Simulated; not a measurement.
The same path of CH₈OSiSn (12 atoms, charge 0, multiplicity 1) was run twice with different band settings. Lost on the way: Si2–H8, O3–Sn4. Made: O3–H8.

These are results of RKS PBE-D4/def2-SVP, not measurements.

Relaxed end points:

```xyz
12
Properties=species:S:1:pos:R:3
C -1.113 1.596 -0.014
Si -0.932 -0.068 0.854
O 0.652 -0.612 0.850
Sn 1.817 -1.324 -0.626
H -0.805 1.534 -1.078
H -0.491 2.370 0.480
H -2.170 1.934 0.013
H -1.846 -1.068 0.175
H -1.356 0.065 2.293
H 1.968 -0.084 -1.824
H 1.045 -2.738 -1.256
H 3.307 -1.662 0.168
```

```xyz
12
Properties=species:S:1:pos:R:3
C -1.166 1.466 -0.247
Si -0.470 -0.042 0.628
O 0.323 0.537 2.007
Sn 1.215 -1.317 -0.883
H -0.355 2.151 -0.563
H -1.848 2.019 0.429
H -1.738 1.162 -1.147
H 0.763 -0.145 2.543
H -1.593 -0.987 0.998
H 2.274 -0.226 -1.715
H 0.450 -2.309 -2.081
H 2.221 -2.365 0.065
```

Common settings: movable images 7; climbing image yes; optimiser quadratic models (default); start path through a guess of the saddle point; force threshold 0.05 eV/Å; iteration limit 60; end points relaxed.

| run | spring |
| --- | --- |
| 1 | 5.0 eV/Å² |
| 2 | 0.1 eV/Å² |

Problem. What does each run give, and how far can it be trusted?

Solution. Run 1: converged after 33 iterations, highest image 2.827 eV above the first end. Neighbouring images differ by up to 2.8 eV, so the band resolves the path poorly. A vibrational analysis at the climbing image gives one clearly imaginary mode, 1306i cm⁻¹, and a faint second one (21i cm⁻¹) that may be numerical noise or a soft torsion: probably a first-order saddle point.
Run 2: converged after 26 iterations, highest image 2.470 eV above the first end. Neighbouring images differ by up to 2.3 eV, so the band resolves the path poorly. The order of the stationary point at the top wasn't checked.
The orbitals stay closed-shell, which can raise the energy where a bond breaks towards radicals; this wasn't checked here.

Wall time of the runs: PBE-D4/def2-SVP relaxation (2 runs, 12 atoms), 17 to 48 s each; PBE-D4/def2-SVP vibrational analysis, 98 s; PBE-D4/def2-SVP path search (2 runs, 12 atoms), 6.8 to 8.6 min each. They ran on 2 threads of Arm Neoverse V1. Launch command: `dft run input.yaml --threads 2 --pin off --max-ram 3072MiB --backend cpu --events-out ev --progress --plain --runs-dir out`. The times give a sense of scale, and aren't a controlled comparison. The hosts were shared, and the program was a development build.
